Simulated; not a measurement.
`C[O][SnH]([OH])[Cl]` + H₂S → `C[O][SnH]([SH])[Cl]` + H₂O  (ligand exchange at the Sn–O bond)

Calculated with an electronic-structure code (gas phase, PBE0-D4/def2-TZVP geometries, no zero-point term in ΔE). CBS: MP2 limit from def2 TZ/QZ plus the TZ coupled-cluster correction, frozen cores. This one scheme is used for every species. def2 core potentials past Kr. For Sn outer-core shells are correlated without core-valence functions, which leaves a few kJ/mol of doubt a bond. Each species was taken in one conformer, which may not be the lowest.

```csv
species,CCSD(T)/CBS(def2) energy (Eh)
`C[O][SnH]([OH])[Cl]`,-865.27893
H₂S,-398.97279
`C[O][SnH]([SH])[Cl]`,-1187.88866
H₂O,-76.37941
```

(1) Work out ΔE.

Largest T1 diagnostic among the species: 0.013.

Answers

(1) ΔE = (-1187.88866) + (-76.37941) − (-865.27893) − (-398.97279) = -0.01635 Eh = -42.9 kJ/mol.

The D4 term adds −6.4 kJ/mol with B3LYP and −3.7 kJ/mol with PBE0; it sums over pairs of atoms, weighted by their polarisabilities, and B3LYP, whose exchange is more repulsive, gets the larger term. In def2-TZVPP, CCSD(T) changes the Hartree–Fock value by −6.1 kJ/mol (the triples alone add −1.3 kJ/mol) and MP2 changes it by −11.3 kJ/mol. From PBE to PBE0 (25 % exact exchange), in def2-TZVPP and without D4, ΔE moves by −3.1 kJ/mol.

B3LYP here is the variant with VWN-RPA as its local correlation; programs differ in this.

Wall-clock times of runs on species here (3 to 10 atoms): PBE0-D4/def2-TZVPP single point (4 runs), 0.2 to 7.5 s each on 2 to 4 threads; PBE0-D4/def2-TZVP relaxation (4 runs), 0.6 to 37 s each on 2 to 4 threads, plus one NVIDIA H100 GPU for one of the runs. The processor was AMD EPYC 7R13 (where recorded). Some hosts and some GPUs were shared, so the times are rough. The program was a development build.
